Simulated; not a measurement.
GeC₃. Total charge 0; singlet. Geometry relaxed at PBE-D4/def2-TZVP.

Cartesian coordinates in Å:
```
Ge 0.9637 -0.0369 1.3620
C -0.7978 0.0273 -1.1216
C 0.3115 -0.5552 -0.4145
C -0.4774 0.5648 0.1740
```

The structure comes from a short search, and lower isomers may exist.

**Question.** Estimate the harmonic wavenumbers at RKS PBE-D4/def2-TZVP (unscaled). Is this a minimum?

**Answer.** 36, 338, 498, 906, 1017, 1362 cm⁻¹. Yes, no mode is imaginary beyond noise. Zero-point energy 24.9 kJ/mol. It took 18 s on 4 threads of Arm Neoverse V1 on a shared host.
